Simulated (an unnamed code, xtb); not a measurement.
# Ranking isomers of C3H7ClGeO

3 gas-phase structures of C3H7ClGeO, from a drawn sample of its isomers (lower ones may exist). Each was relaxed with GFN2-xTB:

A. `Cl[C@@H]1CO[C@H]1[GeH3]`, a singlet
B. `Cl[C@@H]1CO[C@@H]1[GeH3]`, a singlet
C. `Cl[C]1([GeH3])COC1`, a singlet

Problem. Make a reasoned guess at their ranking by r2SCAN-D4/def2-SVP single-point energy.

Solution. Calculated order at r2SCAN-D4/def2-SVP: C (0.0), A (2.7), B (7.0) kJ/mol. Less than 1 kcal/mol parts C and A, so the order within that pair means little.

Energies above the lowest of each column, in kJ/mol; the last columns are at PBE0-D3(BJ)/def2-SVP geometries:

| structure | GFN2-xTB | HF/STO-3G | r2SCAN-D4/def2-SVP | PBE0-D3(BJ)/def2-SVP | CCSD(T)/def2-SVP + ΔMP2/def2-TZVPP |
| --- | --- | --- | --- | --- | --- |
| C | 10.5 | 4.5 | 0.0 | 0.5 | 0.0 |
| A | 15.4 | 0.0 | 2.7 | 4.0 | 5.1 |
| B | 0.0 | 10.9 | 7.0 | 0.0 | 4.2 |

CCSD(T)/def2-SVP + ΔMP2/def2-TZVPP puts C lowest; GFN2-xTB picks B, HF/STO-3G picks A. CCSD(T)/def2-SVP + ΔMP2/def2-TZVPP orders those it was run on as C (0.0), B (4.2), A (5.1) kJ/mol. Less than 1 kcal/mol parts B and A, so the order within that pair means little. ΔMP2 is the change of the MP2 energy from the smaller to the larger basis.

Programs: unnamed code, xtb 6.7.1.

Wall times with 13 atoms in the input: unnamed code (15 runs), 1 s to 2.7 min each. They ran on 2 threads of AMD EPYC (Zen 3). The hosts were shared with other jobs. The unnamed code was a development build.
